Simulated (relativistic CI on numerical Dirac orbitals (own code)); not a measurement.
## Calculated levels, Db XVII

Method of calculation: Dirac-Coulomb-Breit CI, KLI orbitals optimised for each configuration, model QED, unscaled Slater integrals (own radial code, finite nucleus).

CI space (outside the closed core [Xe] 4f14 5d10): 5f⁸6s²6p, 5f¹⁰6s, 5f⁸6s²7s, 5f⁸6s²8s. The list is cut by size and lacks configurations that can hold low levels.

```csv
No.,Configuration,Term,J,E (cm⁻¹),%,Lifetime (s),jj configuration (%)
41,5f⁸(5I)6p,⁴K°,15/2,62646.8,19,9.32e-03,5f5/2^5 5f7/2^3 6p1/2 (48)
42,5f⁸6s²6p,⁴G°,5/2,62698.1,18,1.61e-03,5f5/2^5 5f7/2^3 6p1/2 (63)
43,5f⁸6s²6p,⁴H°,13/2,63224.2,17,1.78e-03,5f5/2^4 5f7/2^4 6p1/2 (54)
44,5f⁸(3H)6p,⁴H°,11/2,63396.3,18,2.50e-03,5f5/2^5 5f7/2^3 6p1/2 (76)
45,5f⁸(1S)6p,²P°,1/2,65079.7,38,7.52e-04,5f5/2^4 5f7/2^4 6p1/2 (43)
46,5f⁸(5G)6p,⁴F°,3/2,65697.8,39,1.91e-03,5f5/2^5 5f7/2^3 6p1/2 (65)
47,5f⁸(3G)6p,⁴F°,9/2,67814.3,14,7.66e-04,5f5/2^4 5f7/2^4 6p1/2 (43)
48,5f⁸(3K)6p,⁴I°,15/2,68635.1,24,3.49e-03,5f5/2^4 5f7/2^4 6p1/2 (52)
49,5f⁸(3K)6p,⁴I°,13/2,68689.5,19,2.24e-02,5f5/2^5 5f7/2^3 6p1/2 (84)
50,5f⁸(3H)6p,⁴I°,9/2,68795.6,28,2.72e-03,5f5/2^5 5f7/2^3 6p1/2 (62)
51,5f⁸(5I)6p,⁴K°,17/2,70047.6,19,6.04e-03,5f5/2^4 5f7/2^4 6p1/2 (63)
52,5f⁸(3H)6p,⁴G°,11/2,70809.3,15,1.89e-03,5f5/2^5 5f7/2^3 6p1/2 (49)
53,5f⁸(5D)6p,⁴F°,9/2,71686.1,15,9.41e-04,5f5/2^4 5f7/2^4 6p1/2 (58)
54,5f⁸(5G)6p,⁴H°,13/2,71792.8,14,1.80e-03,5f5/2^4 5f7/2^4 6p1/2 (53)
55,5f⁸(5F)6p,⁶G°,3/2,72166.6,27,9.32e-04,5f5/2^5 5f7/2^3 6p1/2 (47)
56,5f⁸6s²6p,²M°,19/2,72725.8,16,4.64e-03,5f5/2^4 5f7/2^4 6p1/2 (69)
57,5f⁸(5I)6p,⁴H°,7/2,74287.5,17,1.17e-03,5f5/2^4 5f7/2^4 6p1/2 (60)
58,5f⁸(5G)6p,⁴G°,11/2,74647.4,14,2.05e-03,5f5/2^4 5f7/2^4 6p1/2 (57)
59,5f⁸(5D)6p,⁶D°,5/2,74959.5,20,4.67e-04,5f5/2^3 5f7/2^5 6p1/2 (46)
60,5f⁸(3O)6p,⁴Q°,21/2,75421.7,21,2.91e-03,5f5/2^4 5f7/2^4 6p1/2 (85)
61,5f⁸(3F)6p,⁴G°,5/2,75528.1,17,1.50e-03,5f5/2^5 5f7/2^3 6p1/2 (47)
62,5f⁸6s²6p,⁴G°,9/2,75562.9,12,1.06e-03,5f5/2^4 5f7/2^4 6p1/2 (59)
63,5f⁸6s²6p,⁴I°,13/2,75630.9,16,1.46e-03,5f5/2^4 5f7/2^4 6p1/2 (66)
64,5f⁸(3K)6p,⁴I°,15/2,75686.2,22,2.16e-02,5f5/2^5 5f7/2^3 6p1/2 (69)
65,5f⁸(5K)6p,⁴L°,17/2,75714.3,21,7.02e-03,5f5/2^5 5f7/2^3 6p1/2 (58)
66,5f⁸(5H)6p,⁶I°,7/2,76460.8,19,2.14e-03,5f5/2^4 5f7/2^4 6p1/2 (57)
67,5f⁸(5D)6p,⁴D°,7/2,76946.6,17,1.25e-03,5f5/2^5 5f7/2^3 6p1/2 (52)
68,5f⁸(3P)6p,⁴D°,1/2,77297.1,41,7.59e-04,5f5/2^5 5f7/2^3 6p1/2 (45)
69,5f⁸(5F)6p,⁴G°,11/2,77568.0,18,9.55e-04,5f5/2^4 5f7/2^4 6p1/2 (63)
70,5f⁸6s²6p,⁴P°,5/2,78822.6,21,1.31e-03,5f5/2^5 5f7/2^3 6p1/2 (51)
```

Energies count from the lowest computed level; ° marks odd parity; lifetimes are radiative, by E1, M1, E2, M2 decay to levels of this space only. Percentages are summed over parent terms; the parents shown are those of the largest component, closed shells are left out there. Filled j subshells are mostly left out of the jj labels.

The mean weight of the leading LS term, summed over parents, in these 30 levels is 20 %, and that of the leading jj configuration (from the same eigenvectors) 58 %, so jj coupling describes them better and the LS labels are nominal.

At this charge energies of transitions that change n are usually good to better than 1 %, and those within a shell (Δn = 0) to a few per cent. Terms inside the open d or f shell come out 10 to 20 % too wide with unscaled integrals.

LS names give the leading component of a level, which can be under half, so a name can repeat, a term be missing and a line seem to break the LS rules.

Time and hardware: the calculation behind this took 2.3 s (wall time) on one thread (processor not recorded).
